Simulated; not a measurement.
The mendelevium ion Md2+, 99 electrons, occupied as [Hg] 5f13 6p5 6f1 (not the ground configuration). Method: Dirac Kohn-Sham, B86b exchange with PBE correlation, spin-unpolarised, spherical densities, finite nucleus; open shells fill j = l - 1/2 first; Fermi nuclear charge, rms radius 5.89 fm (estimated from 0.836 A^(1/3) + 0.57 fm); computed with a radial shooting solver on a logarithmic mesh with Libxc functionals.

X-ray form factor f0, the Fourier transform of the density (f0(0) = 99):

sin(theta)/lambda (1/angstrom),f0 (electrons)
0.05,97.622
0.1,94.687
0.15,90.997
0.2,86.605
0.25,81.855
0.3,77.109
0.4,68.411
0.5,61.164
0.6,55.243
0.8,46.242
1,39.688
1.25,33.464
1.5,28.443
2,20.769

The run behind this took 0.3 s on one thread (processor not recorded).
